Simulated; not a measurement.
Values are calculated unless marked as measured or tabulated.
Exchange energies: the exact (Fock) value of the Kohn-Sham orbitals and density-functional approximations, as 100 (|E| - |E exact|)/|E exact|, negative where the magnitude is too small. Species: Lu2+ [Xe] 4f14 6s1; C3+ [He] 2s1; Xe [Xe]; Zn [Ar] 3d10 4s2; Hs2+ [Rn] 5f14 6d5 7s1. Code: a radial shooting solver on a logarithmic mesh with Libxc functionals. Model: non-relativistic Kohn-Sham, exchange-only LDA, spin-polarised, spherical densities, point nucleus. Every spin shell is full or empty, so the densities are truly spherical. Functionals are evaluated on that one density, not self-consistently.

| functional | Lu2+ | C3+ | Xe | Zn | Hs2+ |
|---|---|---|---|---|---|
| exact (hartree) | -281.962 | -3.91469 | -178.876 | -69.3055 | -560.793 |
| LDA | -3.81 | -13.31 | -4.71 | -5.59 | -3.32 |
| B88 | +0.30 | -0.30 | +0.01 | +0.48 | +0.04 |
| PBE | -0.12 | -1.28 | -0.43 | -0.01 | -0.34 |
| revPBE | -0.02 | +0.04 | -0.31 | +0.21 | -0.27 |
| PW91 | +0.28 | -0.97 | -0.01 | +0.43 | +0.02 |
| PW86 | -0.10 | +0.45 | -0.24 | +0.58 | -0.50 |
| WC | -0.43 | -3.31 | -0.84 | -0.65 | -0.56 |
| SOGGA | -1.67 | -5.77 | -2.23 | -2.32 | -1.60 |
| G96 | +0.69 | -0.11 | +0.35 | +0.70 | +0.47 |
| EV93 | -0.24 | +4.38 | -0.38 | +0.59 | -0.59 |
| revTPSS | -0.69 | +0.24 | -0.94 | -0.38 | -0.89 |
| MVS | +0.21 | -0.24 | +0.05 | +0.26 | +0.02 |

Cost: 5 timed runs behind this needed 0.07 to 0.35 s of wall time each (median 0.21 s), on one thread (processor not recorded).
